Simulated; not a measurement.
Reactions of `[CH3][Al]([CH3])[GaH2]`.

Gas-phase electronic energies from the program, PBE0-D4/def2-TZVP geometries. CBS: MP2 limit from def2 TZ/QZ plus the TZ coupled-cluster correction, frozen cores. This one scheme is used for every species, atoms too. For atomizations the MP2-based limit and the directly extrapolated one differ by several kJ/mol either way, and by 10 to 25 for some Ge, Se and Sn compounds, so smaller differences from it don't rank the levels. DFT in def2-TZVPP. Open shells (•) are unrestricted, without spin–orbit coupling. Spin–orbit coupling would lower the free atoms: a little for Al, C; clearly for Ga. def2 core potentials past Kr. For Br, Ga, Ge, In, Se outer-core shells are correlated without core-valence functions, so the limit isn't a true one: a few kJ/mol of doubt a bond, and 10 to 20 or more in all where bonds break to atoms. Scalar relativity is left out up to krypton. Each species was taken in one conformer, which may not be the lowest. Close contacts that the SMILES don't draw, and that count in the energies: Ga···F 2.19 Å in `[F][GaH][CH2][GaH2]`.

```json
{"reaction": "`[CH3][Al]([CH3])[GaH2]` + `[GaH2][GeH3]` → `[GaH2][GaH][GeH3]` + `[CH3][AlH][CH3]`", "CCSD(T)/CBS(def2) (kJ/mol)": "?"}
{"reaction": "`[CH3][Al]([CH3])[GaH2]` + `B[S][ZnH]` → `[ZnH][S][GaH2]` + `[BH2][Al]([CH3])[CH3]`", "CCSD(T)/CBS(def2) (kJ/mol)": "33"}
{"reaction": "`[CH3][Al]([CH3])[GaH2]` + HCl → `[CH3][Al]([Cl])[GaH2]` + CH₄", "CCSD(T)/CBS(def2) (kJ/mol)": "-185"}
{"reaction": "`[CH3][Al]([CH3])[GaH2]` + `F[CH2][GaH][F]` → `[F][GaH][CH2][GaH2]` + `[CH3][Al]([CH3])[F]`", "CCSD(T)/CBS(def2) (kJ/mol)": "-333"}
{"reaction": "`[CH3][Al]([CH3])[GaH2]` + HBr → `[CH3][Al]([GaH2])[Br]` + CH₄", "CCSD(T)/CBS(def2) (kJ/mol)": "?"}
{"reaction": "`[CH3][Al]([CH3])[GaH2]` → Al• + 2 C• + Ga• + 8 H•", "CCSD(T)/CBS(def2) (kJ/mol)": "3833"}
{"reaction": "`[CH3][Al]([CH3])[GaH2]` + `[SiH3][SeH]` → `[SiH3][Se][GaH2]` + `[CH3][AlH][CH3]`", "CCSD(T)/CBS(def2) (kJ/mol)": "-102"}
{"reaction": "`[CH3][Al]([CH3])[GaH2]` + H₂O → `[CH3][Al]([CH3])[OH]` + `[GaH3]`", "CCSD(T)/CBS(def2) (kJ/mol)": "?"}
{"reaction": "`[CH3][Al]([CH3])[GaH2]` + `ClCCl` → `[CH3][Al]([Cl])[GaH2]` + `CCCl`", "CCSD(T)/CBS(def2) (kJ/mol)": "-220"}
{"reaction": "`[CH3][Al]([CH3])[GaH2]` + `N#[C][In]([Cl])[Cl]` → `[CH3][Al]([Cl])[GaH2]` + `[CH3][In]([Cl])[C]#N`", "CCSD(T)/CBS(def2) (kJ/mol)": "-75"}
```

Problem. Fill in the missing values. (An estimate is asked.)

Solution. The calculation gave: `[CH3][Al]([CH3])[GaH2]` + `[GaH2][GeH3]` → `[GaH2][GaH][GeH3]` + `[CH3][AlH][CH3]`: -25.6 kJ/mol; `[CH3][Al]([CH3])[GaH2]` + HBr → `[CH3][Al]([GaH2])[Br]` + CH₄: -188.1 kJ/mol; `[CH3][Al]([CH3])[GaH2]` + H₂O → `[CH3][Al]([CH3])[OH]` + `[GaH3]`: -118.1 kJ/mol.

Largest T1 diagnostic: 0.018, for Al•.

Wall-clock times of runs on species here (2 to 12 atoms): PBE0-D4/def2-TZVPP single point (24 runs), 0.2 to 6.5 s each on 2 to 4 threads; PBE0-D4/def2-TZVP relaxation (24 runs), 0.65 s to 2.5 min each on 2 to 4 threads, plus one NVIDIA H100 GPU for 3 of the runs; CCSD(T)/def2-TZVPP single point (22 runs), 0.25 s to 7.2 min each on 2 to 4 threads, plus one NVIDIA H100 GPU for 3 of the runs; PBE0-D4/def2-TZVP vibrational analysis (24 runs), 0.8 s to 4.7 min each on 2 to 4 threads, plus one NVIDIA H100 GPU for 3 of the runs. They ran on various AMD EPYC, Arm Neoverse and Intel Xeon processors (where recorded). Some hosts and some GPUs were shared with other jobs. The program was a development build.
